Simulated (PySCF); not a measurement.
Compound: C6H3Cl.
SMILES with atom numbers: `[CH:1]#[C:2][CH:3]=[C:4]=[C:5]=[CH:6][Cl:7]` (hydrogens: H8 on C1; H9 on C3; H10 on C6)

Theory: PBE0-D3(BJ)/def2-SVP geometry optimisation, gas phase (PySCF).

Question: List the bond lengths and angles at this level.

Answer: 
```
  bond  length (bohr)
 C1≡C2          2.296
 C2–C3          2.676
 C3=C4          2.517
 C4=C5          2.393
 C5=C6          2.497
C6–Cl7          3.254
 C1–H8          2.030
 C3–H9          2.076
C6–H10          2.067
```

A selection of angles:
```
     angle  degrees
  C2–C1–H8    179.7
  C1–C2–C3    178.6
  C2–C3–C4    124.1
  C2–C3–H9    117.5
  C4–C3–H9    118.4
  C3–C4–C5    179.1
  C4–C5–C6    178.7
 C5–C6–Cl7    123.1
 C5–C6–H10    122.8
Cl7–C6–H10    114.1
```

The 7 heavy atoms lie in one plane (0.001 Å rms). The 5 C–C bonds span 1.215 Å (C1≡C2, drawn triple) to 1.416 Å (C2–C3, drawn single), a spread of 0.201 Å.

Point group: Cs (tolerance 0.08 Å). No PBE0-D3(BJ)/def2-SVP frequencies stand behind this structure, so it isn't proved a minimum.

Time and hardware: the PBE0-D3(BJ)/def2-SVP geometry optimisation behind this (10 atoms in its input) took 18 s of wall time on one thread of Arm Neoverse V1, with a peak memory of 0.5 GiB. The host was shared, so the time is rough.
